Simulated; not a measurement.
Reaction (redistribution): `[CH3][Ge]([F])([F])[F]` + `[CH3][GeH2][C]#N` → `[CH3][Ge]([F])([F])[C]#N` + `[CH3][GeH2][F]`

Program: an electronic-structure code. Geometries: PBE0-D4/def2-TZVP. ΔE: electronic, gas phase. CCSD(T)/CBS is the MP2 limit (def2-TZVPP, def2-QZVPP) plus CCSD(T) − MP2 in def2-TZVPP, frozen cores. DFT in def2-TZVPP. For Ge outer-core shells are correlated without core-valence functions, which leaves a few kJ/mol of doubt a bond. Scalar relativity is left out up to krypton.

```
                   species  B2PLYP energy (Eh)
  `[CH3][Ge]([F])([F])[F]`         -2416.17981
        `[CH3][GeH2][C]#N`         -2210.53954
`[CH3][Ge]([F])([F])[C]#N`         -2409.10972
          `[CH3][GeH2][F]`         -2217.59841
```

Task: Work out ΔE.

Result: ΔE = (-2409.10972) + (-2217.59841) − (-2416.17981) − (-2210.53954) = 0.01122 Eh = +29.5 kJ/mol. CCSD(T)/CBS gives +31.5 kJ/mol.

Largest T1 diagnostic among the species: 0.013.

At CCSD(T), def2-SVP lies −3.1 kJ/mol from the extrapolated value and def2-TZVPP +0.2 kJ/mol. From BLYP to BHLYP (50 % exact exchange), in def2-TZVPP and without D4, ΔE moves by +3.3 kJ/mol.

Wall-clock times of runs on species here (8 to 9 atoms): PBE0-D4/def2-TZVPP single point (4 runs), 0.95 to 4.7 s each; PBE0-D4/def2-TZVP vibrational analysis (4 runs), 41 s to 4.5 min each. They ran on 2 to 4 threads of AMD EPYC 9R45 or Arm Neoverse V1 (where recorded). Some hosts were shared, so the times are rough. The program was a development build.
